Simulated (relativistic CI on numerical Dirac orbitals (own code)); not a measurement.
Method of calculation: Dirac-Coulomb-Breit CI, KLI orbitals optimised for each configuration, a model potential for QED, unscaled Slater integrals (own radial code, finite nucleus).

Configurations in the expansion (outside the closed core [Ar]): 3d10.4s2, 3d10.4s.4p, 3d10.4p2, 3d10.4s.4d, 3d10.4s.4f, 3d10.4d2, 3d10.4p.4d, 3d10.4f2, 3d10.4p.4f, 3d10.4d.4f, 3d10.4s.5s, 3d10.4s.5p, 3d10.4s.5d, 3d10.4s.5f, 3d10.4s.5g, 3d10.4s.6s, 3d10.4s.6p, 3d10.4s.6d, 3d10.4s.6f, 3d9.4s2.4p, 3d10.4s.7s, 3d9.4s2.4d, 3d9.4s2.4f, 3d9.4s2.5s, 3d9.4s2.5p, 3d9.4s2.5d. Double excitations out of closed p, d and f shells are left out; levels of such configurations are missing from the list, as are those of other unlisted configurations, and high levels can miss mixing partners. These lack a partner that the ground configuration has and come out too high: 3d9.4s2.4p, 3d9.4s2.4d, 3d9.4s2.4f, 3d9.4s2.5s, 3d9.4s2.5p.

At this charge energies of transitions that change n are usually good to better than 1 %, and those within a shell (Δn = 0) to a few per cent.

Outline of the computed level scheme of Pa LXII. Lowest level of each configuration: 3d10.4s2 1S_0 at 0.00 eV; 3d10.4s.4p 3P°_0 at 127.83 eV; 3d10.4p2 3P_0 at 291.33 eV; 3d10.4s.4d 3D_1 at 649.91 eV; 3d10.4p.4d 3F°_2 at 784.31 eV; 3d10.4s.4f 3F°_2 at 939.31 eV; 3d10.4p.4f 3G_3 at 1080.39 eV; 3d10.4d2 3F_2 at 1309.56 eV.

Some strong electric-dipole decays among the lowest 45 levels: 3d10.4d2 3P_0 → 3d10.4p.4d 3D°_1 (7.8e+12 s⁻¹); 3d10.4p2 1S_0 → 3d10.4s.4p 1P°_1 (5.4e+12 s⁻¹); 3d10.4p.4d 3D°_1 → 3d10.4p2 3P_0 (5.3e+12 s⁻¹); 3d10.4s.4d 3D_2 → 3d10.4s.4p 3P°_1 (5.0e+12 s⁻¹); 3d10.4d2 3P_1 → 3d10.4p.4d 3P°_2 (4.0e+12 s⁻¹); 3d10.4d2 3F_2 → 3d10.4p.4d 3D°_1 (3.9e+12 s⁻¹); 3d10.4d2 3F_2 → 3d10.4p.4d 3F°_2 (3.9e+12 s⁻¹); 3d10.4p.4d 3F°_3 → 3d10.4s.4d 3D_2 (3.9e+12 s⁻¹).

LS names give the leading component of a level, which can be under half, so a name can repeat, a term be missing and a line seem to break the LS rules.

Timing: the calculation behind this took 1.7 s on one thread of Arm Neoverse V2. The host was shared with other jobs, which can slow a run.
